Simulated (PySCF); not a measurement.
In(H)2(F)(AsH3) (AsFH5In), SMILES [AsH3].[F][InH2] (of its parts, which are bonded in the computed structure), neutral, multiplicity 1. Atoms are numbered in the order given.

```xyz
8

In     0.2112    -1.1833     0.0000
H      0.7329    -1.5628     1.5974
H      0.7329    -1.5628    -1.5974
F     -1.6904    -0.5239     0.0000
As     0.1189     1.7692     0.0000
H     -0.7790     2.2228     1.1306
H     -0.7790     2.2228    -1.1306
H      1.0313     2.9917     0.0000
```

Geometry: B3LYP-D3(BJ)/def2-SVP. The structure was generated by enumeration; whether it is a known compound was not checked. The def2 effective core potentials stand for the cores of In; spin–orbit coupling is left out.

All values below come from r2SCAN/def2-TZVPD in PySCF.

Symmetry labels are those of the subgroup Cs that the program uses (full group Cs).

Computed valence orbital energies around the gap with their symmetry:
```tsv
orbital	symmetry	energy (eV)
HOMO−7	A'	-11.02
HOMO−6	A"	-10.23
HOMO−5	A'	-10.20
HOMO−4	A'	-8.42
HOMO−3	A"	-8.31
HOMO−2	A'	-8.24
HOMO−1	A'	-7.39
HOMO	A"	-7.25
LUMO	A'	-1.34
LUMO+1	A'	-0.97
LUMO+2	A"	-0.66
LUMO+3	A'	-0.24
```
